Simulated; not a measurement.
Md, 101 electrons, occupied as [Rn] 5f13 7s2.

Method: scalar-relativistic Kohn-Sham, PBEsol, spin-polarised, spherical densities, point nucleus; open shells are filled with parallel spins first (spin-orbit coupling, left out, can overturn this in heavy ions); hard spherical wall at 6 bohr; computed with a radial shooting solver on a logarithmic mesh with Libxc functionals.

Energy parts (eV):
part                       energy
total                  -969968.58
kinetic                1199423.25
electron-nucleus      -2510607.83
Hartree                 356276.01
exchange-correlation    -15060.01

Orbitals (lengths in bohr, moments of r in powers of bohr; r(90%) holds 90 % of the orbital's charge):
[
 {"orbital": "1s down", "occ.": "1", "eigenvalue (eV)": "-146644.9", "r(90%)": "0.0221"},
 {"orbital": "1s up", "occ.": "1", "eigenvalue (eV)": "-146644.9", "r(90%)": "0.0221"},
 {"orbital": "2s up", "occ.": "1", "eigenvalue (eV)": "-28449.95", "r(90%)": "0.0776"},
 {"orbital": "2s down", "occ.": "1", "eigenvalue (eV)": "-28449.94", "r(90%)": "0.0776"},
 {"orbital": "2p up", "occ.": "3", "eigenvalue (eV)": "-22689.65", "r(90%)": "0.0779"},
 {"orbital": "2p down", "occ.": "3", "eigenvalue (eV)": "-22689.65", "r(90%)": "0.0779"},
 {"orbital": "3s up", "occ.": "1", "eigenvalue (eV)": "-7385.917", "r(90%)": "0.188"},
 {"orbital": "3s down", "occ.": "1", "eigenvalue (eV)": "-7385.771", "r(90%)": "0.188"},
 {"orbital": "3p up", "occ.": "3", "eigenvalue (eV)": "-5822.797", "r(90%)": "0.202"},
 {"orbital": "3p down", "occ.": "3", "eigenvalue (eV)": "-5822.642", "r(90%)": "0.202"},
 {"orbital": "3d up", "occ.": "5", "eigenvalue (eV)": "-4673.620", "r(90%)": "0.190"},
 {"orbital": "3d down", "occ.": "5", "eigenvalue (eV)": "-4673.494", "r(90%)": "0.190"},
 {"orbital": "4s up", "occ.": "1", "eigenvalue (eV)": "-1976.314", "r(90%)": "0.392"},
 {"orbital": "4s down", "occ.": "1", "eigenvalue (eV)": "-1976.215", "r(90%)": "0.392"},
 {"orbital": "4p up", "occ.": "3", "eigenvalue (eV)": "-1468.688", "r(90%)": "0.433"},
 {"orbital": "4p down", "occ.": "3", "eigenvalue (eV)": "-1468.603", "r(90%)": "0.433"},
 {"orbital": "4d up", "occ.": "5", "eigenvalue (eV)": "-1030.896", "r(90%)": "0.457"},
 {"orbital": "4d down", "occ.": "5", "eigenvalue (eV)": "-1030.801", "r(90%)": "0.457"},
 {"orbital": "4f up", "occ.": "7", "eigenvalue (eV)": "-590.8732", "r(90%)": "0.459"},
 {"orbital": "4f down", "occ.": "7", "eigenvalue (eV)": "-590.7293", "r(90%)": "0.459"},
 {"orbital": "5s up", "occ.": "1", "eigenvalue (eV)": "-453.8045", "r(90%)": "0.782"},
 {"orbital": "5s down", "occ.": "1", "eigenvalue (eV)": "-453.3761", "r(90%)": "0.781"},
 {"orbital": "5p up", "occ.": "3", "eigenvalue (eV)": "-290.6005", "r(90%)": "0.897"},
 {"orbital": "5p down", "occ.": "3", "eigenvalue (eV)": "-290.0647", "r(90%)": "0.897"},
 {"orbital": "5d up", "occ.": "5", "eigenvalue (eV)": "-139.9895", "r(90%)": "1.06"},
 {"orbital": "5d down", "occ.": "5", "eigenvalue (eV)": "-139.3834", "r(90%)": "1.06"},
 {"orbital": "6s up", "occ.": "1", "eigenvalue (eV)": "-60.5928", "r(90%)": "1.75"},
 {"orbital": "6s down", "occ.": "1", "eigenvalue (eV)": "-60.0831", "r(90%)": "1.75"},
 {"orbital": "6p up", "occ.": "3", "eigenvalue (eV)": "-23.7797", "r(90%)": "2.33"},
 {"orbital": "6p down", "occ.": "3", "eigenvalue (eV)": "-23.4381", "r(90%)": "2.34"},
 {"orbital": "5f up", "occ.": "7", "eigenvalue (eV)": "-3.9459", "r(90%)": "1.77"},
 {"orbital": "5f down", "occ.": "6", "eigenvalue (eV)": "-3.3853", "r(90%)": "1.78"},
 {"orbital": "7s up", "occ.": "1", "eigenvalue (eV)": "-2.1012", "r(90%)": "4.42"},
 {"orbital": "7s down", "occ.": "1", "eigenvalue (eV)": "-2.0527", "r(90%)": "4.42"},
 {"orbital": "6d up", "occ.": "0", "eigenvalue (eV)": "1.8424", "r(90%)": "4.18"},
 {"orbital": "6d down", "occ.": "0", "eigenvalue (eV)": "1.9311", "r(90%)": "4.20"},
 {"orbital": "7p up", "occ.": "0", "eigenvalue (eV)": "3.9377", "r(90%)": "4.80"},
 {"orbital": "7p down", "occ.": "0", "eigenvalue (eV)": "3.9772", "r(90%)": "4.80"},
 {"orbital": "6f up", "occ.": "0", "eigenvalue (eV)": "12.9078", "r(90%)": "4.95"},
 {"orbital": "6f down", "occ.": "0", "eigenvalue (eV)": "12.9310", "r(90%)": "4.95"}
]

The highest occupied level is 7s down at -2.053 eV. Spin moment in Bohr magnetons: 1.

Cost: the run behind this took 0.53 s of wall time on one thread of Arm Neoverse N1. The host was shared with other jobs, which can slow a run.
